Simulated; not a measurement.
`[SiH3]C1C[AsH]1` + `BO` → `BO[SiH3]` + `C1C[AsH]1`  (ligand exchange at the Si–C bond)

Computed with an electronic-structure code on PBE0-D4/def2-TZVP structures; ΔE is electronic, products minus reactants. CCSD(T)/CBS adds triple-zeta CCSD(T) − MP2 to the extrapolated MP2 energy (def2 sets, frozen cores). This one scheme is used for every species. DFT in def2-TZVPP. For As outer-core shells are correlated without core-valence functions, which leaves a few kJ/mol of doubt a bond. Scalar relativity is left out up to krypton.

```tsv
level	ΔE (kJ/mol)
PBE0-D4	-65.0
r2SCAN	-73.7
HF/def2-TZVPP	-99.6
SCS-MP2/def2-QZVPP	-76.9
```

What does CCSD(T)/CBS give? (An estimate is asked.)

Computed: -71.8 kJ/mol. The listed levels differ from it by 6.8, -1.9, -27.8, -5.1 kJ/mol.

Largest T1 diagnostic among the species: 0.014.

In def2-TZVPP, CCSD(T) changes the Hartree–Fock value by +27.1 kJ/mol (the triples alone add +4.3 kJ/mol) and MP2 changes it by +29.0 kJ/mol. The D4 term adds +7.0 kJ/mol with B3LYP and +3.9 kJ/mol with PBE0; it sums over pairs of atoms, weighted by their polarisabilities, and B3LYP, whose exchange is more repulsive, gets the larger term.

B3LYP here is the variant with VWN-RPA as its local correlation; programs differ in this.

CCSD(T)/CBS has its own doubt, a few kJ/mol and more with outer-core shells, so smaller differences from it don't rank the levels.

Wall-clock times of runs on species here (5 to 11 atoms): PBE0-D4/def2-TZVPP single point (4 runs), 0.65 to 4.3 s each on 2 to 4 threads; CCSD(T)/def2-QZVPP single point, 37 s on 2 threads. They ran on Arm Neoverse V1 or Arm Neoverse V2 (where recorded). Some hosts were shared with other jobs. The program was a development build.
